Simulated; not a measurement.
The numbers below are computed, except where a source is named.
All-electron atom: the thorium ion Th4+ in [Hg] 5f(up 0.5, down 0.5) 6d(up 0.5, down 0.5) 6p(up 2, down 2) (fractional occupations, a model configuration).

Level of theory: scalar-relativistic Kohn-Sham, LDA (Slater exchange, Perdew-Wang correlation), spin-polarised, spherical densities, point nucleus (a radial shooting solver on a logarithmic mesh with Libxc functionals).

Energy parts (hartree):
| part | energy |
|---|---|
| total | -26430.2708 |
| kinetic | 30836.4151 |
| electron-nucleus | -66592.2127 |
| Hartree | 9764.6858 |
| exchange-correlation | -439.1590 |

Orbitals (lengths in bohr, moments of r in powers of bohr; <r^-3> diverges for s and p1/2; r(90%) holds 90 % of the orbital's charge):
| orbital | occ. | eigenvalue (hartree) | <r^-3> | <1/r> | r(90%) | <r> |
|---|---|---|---|---|---|---|
| 1s | 2 | -4043.026 | - | 118.2 | 0.0260 | 0.01409 |
| 2s | 2 | -750.7813 | - | 27.83 | 0.0924 | 0.05921 |
| 2p | 6 | -628.4311 | 43290 | 23.48 | 0.0897 | 0.05488 |
| 3s | 2 | -189.0838 | - | 10.27 | 0.224 | 0.1528 |
| 3p | 6 | -154.9449 | 10410 | 9.041 | 0.234 | 0.1566 |
| 3d | 10 | -124.3619 | 1179 | 8.412 | 0.220 | 0.1422 |
| 4s | 2 | -48.43782 | - | 4.474 | 0.475 | 0.3318 |
| 4p | 6 | -37.27947 | 2704 | 3.952 | 0.515 | 0.3567 |
| 4d | 10 | -25.73079 | 277.7 | 3.569 | 0.549 | 0.3708 |
| 4f | 14 | -13.35597 | 61.19 | 3.221 | 0.576 | 0.3702 |
| 5s | 2 | -11.64634 | - | 2.000 | 0.984 | 0.6968 |
| 5p | 6 | -8.23584 | 622.8 | 1.727 | 1.12 | 0.7850 |
| 5d | 10 | -4.57850 | 51.13 | 1.420 | 1.35 | 0.9295 |
| 6s | 2 | -2.92628 | - | 0.8683 | 2.14 | 1.515 |
| 6p | 4 | -2.06391 | 113.3 | 0.7147 | 2.57 | 1.807 |
| 5f | 1 | -1.36076 | 4.874 | 0.8914 | 2.29 | 1.460 |
| 6d | 1 | -1.19548 | 7.080 | 0.5238 | 3.48 | 2.426 |

The highest occupied level is 6d at -32.531 eV. Summed over all electrons, <r^2> = 49.28 bohr^2, which gives a Langevin (diamagnetic) susceptibility term of -39 x 10^-6 cm^3/mol. The density falls to 0.001 e/bohr^3 at r = 3.74 bohr.

Time and hardware: the run behind this took 0.47 s (wall time) on one thread (processor not recorded).
